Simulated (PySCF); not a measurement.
How the electrostatic solvation energy scales with the dielectric constant

System: CH$_{2}$Cl, charge +1, singlet, at a GFN2-xTB geometry (a state made from the parent by changing its charge). Level: B3LYP/6-31G* (PySCF). Sums are taken with unrounded values, so a last digit can differ.

IEF-PCM at a fixed geometry gives E(solvent) - E(gas) = -69.73 kcal/mol in water (ε = 78.3553). Other solvents: methanol (ε = 32.613), tetrahydrofuran (ε = 7.4257), toluene (ε = 2.3741).

Question: Estimate the other solvents by scaling with f(ε) = 1 - 1/ε (Born, for a charge).

Answer: f = 0.9872 for water; each estimate is -69.73 × f(ε)/0.9872.
| solvent | f(ε) | estimate (kcal/mol) | IEF-PCM run (kcal/mol) |
|---|---|---|---|
| methanol | 0.9693 | -68.46 | -68.45 |
| tetrahydrofuran | 0.8653 | -61.12 | -61.06 |
| toluene | 0.5788 | -40.88 | -40.74 |
A sphere with this energy has the Born radius q²f/(2|ΔE|) = 2.35 Å. Cavity and dispersion terms are in neither column.
